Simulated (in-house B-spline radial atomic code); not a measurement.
Whole-atom quantities along the 32-electron series, configuration 1s2 2s2 2p6 3s2 3p6 3d10 4s2 4p1/2(2). Breit and QED terms are first order and not part of the total energy; the density at the nucleus is averaged over the nuclear charge. Computed with a radial B-spline atomic code at the basis-set limit: Dirac-Hartree-Fock, jj configuration that fills j = l - 1/2 first, finite nuclei.

```tsv
ion	Z	E/Z² (Eh)	Σ<r²> (bohr²)	n(0)/Z³ (bohr⁻³)	Lamb diamagnetic shielding (ppm)	repulsion over attraction	Breit energy (eV)	self-energy (eV)	vacuum polarisation (eV)
Pu62+	94	-2.9865	0.75792	7.6351	12026.9	0.061832	1018.16	1011.35	-247.05
Am63+	95	-2.9997	0.73553	8.0252	12245.5	0.060987	1057.33	1059.76	-263.12
Cm64+	96	-3.0131	0.71397	8.5306	12469.9	0.060146	1097.8	1110.4	-280.58
Bk65+	97	-3.0266	0.6932	8.9894	12698.3	0.059318	1139.49	1163.31	-298.94
Cf66+	98	-3.0403	0.67319	9.4491	12931.6	0.0585	1182.47	1218.56	-318.44
Es67+	99	-3.0542	0.65389	9.9618	13170.6	0.05769	1226.83	1276.32	-339.33
Fm68+	100	-3.0682	0.63528	10.475	13414.9	0.056889	1272.58	1336.7	-361.52
Md69+	101	-3.0825	0.61731	11.057	13665.6	0.056094	1319.82	1399.93	-385.37
No70+	102	-3.097	0.59995	11.679	13922.7	0.055305	1368.57	1466.16	-410.88
Lr71+	103	-3.1117	0.5832	12.281	14185.7	0.054526	1418.84	1535.58	-437.88
Rf72+	104	-3.1267	0.56699	12.987	14456.5	0.053751	1470.81	1608.51	-467.06
Db73+	105	-3.142	0.55133	13.744	14734.8	0.052981	1524.48	1685.21	-498.32
Sg74+	106	-3.1575	0.53617	14.555	15021	0.052216	1579.93	1766.01	-531.81
```

Question: With what power of Z does the column «vacuum polarisation (eV)» change over this range?

Answer: A fit of the logarithm of its size against log Z from Z = 94 to 106 has slope 6.37.

Cost: 13 timed runs behind this took 0.28 to 0.47 s of wall time each (median 0.43 s), on one thread (processor not recorded).
